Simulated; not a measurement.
A set of 12 reactions (redistribution), with CCSD(T)/CBS values in kJ/mol:

```csv
reaction,ΔE
`O[SiH2]I` + `NC[SiH2]O` → `N[SiH2]I` + `OC[SiH2]O`,62.9
`C[SiH2][SiH](O)Cl` + `[GeH3][CH]1N=CO1` → `C[SiH2]C1N=CO1` + `O[SiH](Cl)[GeH3]`,-26.3
`NB1NCO1` + `N[SiH2][S][GeH3]` → `B1NCO1` + `N[SiH2][S][GeH2][NH2]`,69.1
`C[SiH](F)O[SiH2]O` + `O[SiH](O)S[SiH2]Cl` → `C[SiH](F)S[SiH](O)O` + `O[SiH2]O[SiH2]Cl`,0.3
`CS[SiH3]` + `F[SiH2][BH][SnH3]` → `F[SiH2]B[SiH3]` + `C[S][SnH3]`,11.9
`CO[SiH2]S[SiH2]O` + `[NH]=[W](=[NH])([OH])[Cl]` → `CO[SiH2]S[SiH2]Cl` + `[NH]=[W](=[NH])([OH])[OH]`,50.7
`C[SiH](Cl)I` + `CB(Br)CF` → `C[SiH](I)CF` + `CB(Cl)Br`,30.9
`O[SiH](O)F` + `FB([SiH3])C[SiH3]` → `O[Si](O)(F)[SiH3]` + `FBC[SiH3]`,-12.7
`O[SiH](F)[S][GeH3]` + `C[Te][GeH3]` → `C[Te][SiH](O)F` + `[GeH3][S][GeH3]`,32.8
`[SiH3][O][GaH2]` + `C[SiH](O)[GeH2][OH]` → `C[SiH](O)[GaH2]` + `[OH][GeH2][O][SiH3]`,31.1
`C[SiH](C)[AlH][Cl]` + `BNC=C` → `BN[SiH](C)C` + `C=[CH][AlH][Cl]`,-101.8
`CO[SiH2]S[SiH2]O` + `[SiH3][S][GeH3]` → `CO[SiH2]S[SiH3]` + `O[SiH2][S][GeH3]`,9.5
```

Gas-phase electronic energies from the program, PBE0-D4/def2-TZVP geometries. CCSD(T)/CBS is the MP2 limit (def2-TZVPP, def2-QZVPP) plus CCSD(T) − MP2 in def2-TZVPP, frozen cores. This one scheme is used for every species. Functionals use def2-TZVPP. B3LYP here is the variant with VWN-RPA as its local correlation; programs differ in this. def2 core potentials past Kr. For Br, Ga, Ge, I, Sn, Te, W outer-core shells are correlated without core-valence functions, which leaves a few kJ/mol of doubt a bond. Scalar relativity is left out up to krypton. Each species was taken in one conformer, which may not be the lowest.

Q: Give the mean, mean absolute and largest difference (level minus CCSD(T)/CBS, kJ/mol) for: PBE-D4, PBE0-D4, ωB97X-V, ωB97M-V, B2PLYP, r2SCAN, PBE0, B3LYP, CCSD(T)/def2-TZVPP, HF/def2-QZVPP, SCS-MP2/def2-QZVPP, HF/CBS(def2), MP2/CBS(def2), CCSD/CBS(def2). (Estimate.)

A: Computed: 
```csv
level,mean,mean absolute,largest
PBE-D4,0.8,6.0,33.2
PBE0-D4,1.3,4.1,24.7
ωB97X-V,-0.3,2.5,7.9
ωB97M-V,-0.6,2.1,-4.9
B2PLYP,0.6,1.8,4.4
r2SCAN,0.8,3.3,13.2
PBE0,1.6,4.7,26.7
B3LYP,0.5,4.1,14.2
CCSD(T)/def2-TZVPP,0.5,1.4,-3.4
HF/def2-QZVPP,-0.1,5.6,16.8
SCS-MP2/def2-QZVPP,0.2,2.0,8.1
HF/CBS(def2),-0.1,5.6,17.0
MP2/CBS(def2),0.8,2.9,11.1
CCSD/CBS(def2),0.1,1.3,3.7
```

The largest T1 diagnostic in the set is 0.020, for `[NH]=[W](=[NH])([OH])[OH]` (customary mark 0.02).

CCSD(T)/CBS is a level of theory with its own doubt, and the functionals carry their triple-zeta basis error, so these figures describe this set and don't rank the functionals.

Wall-clock times of runs on species here (6 to 15 atoms): PBE-D4/def2-TZVPP single point (47 runs), 1 to 12 s each on 2 to 4 threads, plus one NVIDIA H100 GPU for 6 of the runs; B97M-V/def2-TZVPP single point (33 runs), 3.3 to 28 s each on 2 to 4 threads; MP2/def2-QZVPP single point (45 runs), 2.8 to 70 s each on 2 to 4 threads, plus one NVIDIA H100 GPU for 8 of the runs; PBE0-D4/def2-TZVP vibrational analysis (33 runs), 39 s to 9.8 min each on 2 to 4 threads, plus one NVIDIA H100 GPU for one of the runs. They ran on various AMD EPYC, Arm Neoverse and Intel Xeon processors (where recorded). Some hosts and some GPUs were shared with other jobs. The program was a development build.
